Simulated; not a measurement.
All-electron atom: Mn16+ in [He] 2s2 2p5 (the NIST ground configuration).

All-electron calculation, Dirac Kohn-Sham, LDA (Slater exchange, Perdew-Wang correlation), spin-unpolarised, spherical densities, finite nucleus; open shells fill j = l - 1/2 first; Fermi nuclear charge, rms radius 3.7057 fm. Program: a radial shooting solver on a logarithmic mesh with Libxc functionals.

Energy parts (eV):
part                      energy
total                 -27485.715
kinetic                27877.776
electron-nucleus      -59687.992
Hartree                 5234.368
exchange-correlation    -909.867

Orbitals (lengths in bohr, moments of r in powers of bohr; <r^-3> diverges for s and p1/2):
orbital  occ.  eigenvalue (eV)  <r^-3>       <r^4>     <r^2>  small-component weight
1s1/2       2        -7024.890       -  0.00006384  0.004988                8.06e-03
2s1/2       2        -1285.829       -     0.01272   0.08639                1.56e-03
2p1/2       2        -1192.121       -    0.009029   0.06762                1.54e-03
2p3/2       3        -1180.807   441.2    0.009366   0.06904                1.52e-03

The highest occupied level is 2p3/2 at -1180.8 eV. The density falls to 0.001 e/bohr^3 at r = 0.90 bohr. For comparison, the ionisation energy in NIST's Atomic Spectra Database is 1224 eV (semi-empirical). In exact Kohn-Sham theory the highest level is minus the ionisation energy, but local and semilocal functionals leave it too shallow, through self-interaction and a potential that decays too fast; potentials with the right tail come closer. Summed over all electrons, <r^2> = 0.5251 bohr^2, which gives a Langevin (diamagnetic) susceptibility term of -0.416 x 10^-6 cm^3/mol.

Beside tabulated values, note that spin-unpolarised runs miss the spin-polarisation part of the exchange energy of open shells.

Time and hardware: the run behind this took 0.05 s of wall time on one thread (processor not recorded).
